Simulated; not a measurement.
Reaction (redistribution): `C#C[SiH](F)F` + `[CH3][Al]([F])[C]#N` → `N#C[SiH](F)F` + `C#[C][Al]([CH3])[F]`

Program: an electronic-structure code. Geometries: PBE0-D4/def2-TZVP. ΔE: electronic, gas phase. CCSD(T)/CBS adds triple-zeta CCSD(T) − MP2 to the extrapolated MP2 energy (def2 sets, frozen cores). This one scheme is used for every species. Functionals use def2-TZVPP.

Problem. Is it downhill or uphill in electronic energy at CCSD(T)/CBS, and by how much? (Best estimate.)

Solution. The program gave: Uphill: ΔE = +17.9 kJ/mol.

Problem. What do these levels give: BLYP-D4, PBE0, LC-ωPBE, CCSD(T)/def2-SVP, HF/def2-TZVPP, MP2/def2-QZVPP? (Best estimate.)

Solution. The program gave: BLYP-D4 17.1, PBE0 17.9, LC-ωPBE 19.1, CCSD(T)/def2-SVP 17.9, HF/def2-TZVPP 19.4, MP2/def2-QZVPP 17.9 kJ/mol.

Largest T1 diagnostic among the species: 0.013.

Leaving LDA and LC-ωPBE aside and taking each functional with its dispersion term where it has one, the values, not all of them listed here, spread over 2.3 kJ/mol, from revPBE-D4 to BHLYP-D4.

Wall-clock times of runs on species here (6 to 9 atoms): BLYP-D4/def2-TZVPP single point (4 runs), 2.1 to 5.5 s each on 2 threads; CCSD(T)/def2-QZVPP single point, 2.7 min on one NVIDIA H100 GPU, with 2 threads. The processor wasn't recorded. Some GPUs were shared, and the program was a development build.
